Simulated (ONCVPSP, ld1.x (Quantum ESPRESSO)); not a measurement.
## Hardness and transferability of assorted potentials

Generated with ld1.x 7.5 (TM, RRKJ, ultrasoft, PAW), atompaw 4.2 or ONCVPSP 4.0.1. The cutoff is in Ry: for ld1.x and atompaw files where the sum of valence levels is converged to 10 mRy in a Bessel basis, for ONCV files where the hardest occupied wave has 1 mHa per electron of residual kinetic energy. The error is the largest all-electron minus pseudo excitation energy over each file’s own test configurations (ionisations up to +4, promotions, holes and added fractions of an electron), all of which were solved. The labels leave out finer settings (local radius, basis sizes, second energies), which also bear on the numbers. Spin-polarised tests are not counted. The rows are a selection from randomly drawn settings: files with unsolved tests, undetermined cutoffs or missed reference levels are left out.

A true bound ghost makes a file unfit for plane-wave use even where its test errors are small: the radial tests pick states by their node count and pass the ghost by.

```csv
element,potential,cutoff (Ry),largest error (meV),bound ghosts
C,"ONCV, PBE, scalar-relativistic, rc 0.85/2.10 (sp), local smoothed, core correction no, reference 2s2 2p1.5, qcut 6.4/5.5, projectors 2/3",39,+634,none
N,"ONCV, PBE, scalar-relativistic, rc 0.70/2.25/1.80 (spd), local smoothed, core correction yes, reference 2s2 2p2.5, qcut 9/5.6/5.4, projectors 2/3/3",60,+3619,p
Ho,"ONCV, PBE, fully relativistic, rc 2.15/2.90/3.00 (spd), local smoothed, core correction no, reference 5s2 5p6 5d1 6s1 6p1, qcut 7.1/5/5.2, projectors 2/2/2",28,+20,none
Ir,"ONCV, PBEsol, scalar-relativistic, rc 1.65/1.20/2.15 (spd), local smoothed, core correction yes, reference 5s2 5p6 5d7 6s1.75, qcut 7.2/7.9/6.5, projectors 2/2/2",100,-14,none
Tl,"ONCV, PBE, scalar-relativistic, rc 1.50/1.85/1.95 (spd), local smoothed, core correction yes, reference 5s2 5p6 5d10 6s1 6p2, qcut 10/8.8/7.7, projectors 2/2/3",61,-395,none
Po,"ONCV, PBEsol, fully relativistic, rc 1.55/1.55/1.75/1.35 (spdf), local smoothed, core correction no, reference 5s2 5p6 5d10 6s2 6p4, qcut 6.8/8.8/7/8, projectors 3/2/2/3",49,-871,"s, f7/2, f5/2"
Es,"TM semilocal, PBE, scalar-relativistic, rc 2.75/1.85/2.05/0.85 (spdf), local d, core correction no, reference 5f11 6p6 6d0 7s0 7p0",300,-126,none
```

Question: Fill in the row for Ag: RRKJ, PBE, scalar-relativistic, rc 2.25/4.20/1.25 (spd), local s, core correction no, reference 4d10 5s1 5p0.

Answer: cutoff 70 Ry, largest error -1420 meV, bound ghosts: none.

Question: Fill in the row for P: TM, PBEsol, non-relativistic, rc 1.30/1.60/1.50 (spd), local smoothed, core correction yes, reference 3s1.75 3p3.25.

Answer: cutoff 35 Ry, largest error +29 meV, bound ghosts: none.

Cost: 9 timed runs behind this took 2.4 to 9.9 s of wall time each (median 3.8 s), on one thread (processor not recorded).
